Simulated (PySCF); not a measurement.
A GIAO shielding run with PySCF 2.14 (density fitting, non-relativistic, gas phase) on SMILES [BH2-](C(C#N)(F)F)[NH3+], C$_{2}$H$_{5}$BF$_{2}$N$_{2}$:

```
$ OMP_NUM_THREADS=1 python probes_run.py task.json out

{"job": {"kind": "nmr", "xc": "KT3", "basis": "pcSseg-1", "pop": false}, "charge": 0, "multiplicity": 1}
N      3.354150    -0.234482    -0.413209
C      2.248855    -0.373885    -0.105558
C      0.823168    -0.499100     0.239617
F      0.705245    -0.461608     1.610233
F      0.405507    -1.761507    -0.116274
B     -0.132688     0.615310    -0.436922
N     -1.585399     0.189268     0.125378
H     -0.160599     0.514267    -1.648983
H      0.109244     1.734211    -0.024838
H     -2.319313     0.812579    -0.209806
H     -1.808738    -0.766058    -0.163750
H     -1.583195     0.207294     1.148158
```

Hardware: 1 thread of an Intel Xeon 6975P-C, shared host.

(1) How large is the calculation?

(2) How long does it take, and how much memory does it need?

(3) And these other runs on the same molecule and hardware: GIAO shielding at BHandHLYP/pcSseg-1; GIAO shielding at BLYP/pcSseg-1; GIAO shielding at BP86/pcSseg-1; GIAO shielding at HF/pcSseg-1; GIAO shielding at LDA/pcSseg-1; GIAO shielding at PBE0/6-31G?

## Answers

(1) 54 electrons, 144 basis functions and 734 auxiliary functions.

(2) 13 s of wall time, with 16 SCF cycles; peak memory 0.74 GiB. Times on a shared host scatter by some tens of per cent.

(3) BHandHLYP/pcSseg-1: 144 functions, 7.7 s; BLYP/pcSseg-1: 144 functions, 13 s; BP86/pcSseg-1: 144 functions, 12 s; HF/pcSseg-1: 144 functions, 4 s; LDA/pcSseg-1: 144 functions, 9.9 s; PBE0/6-31G: 73 functions, 4.5 s.
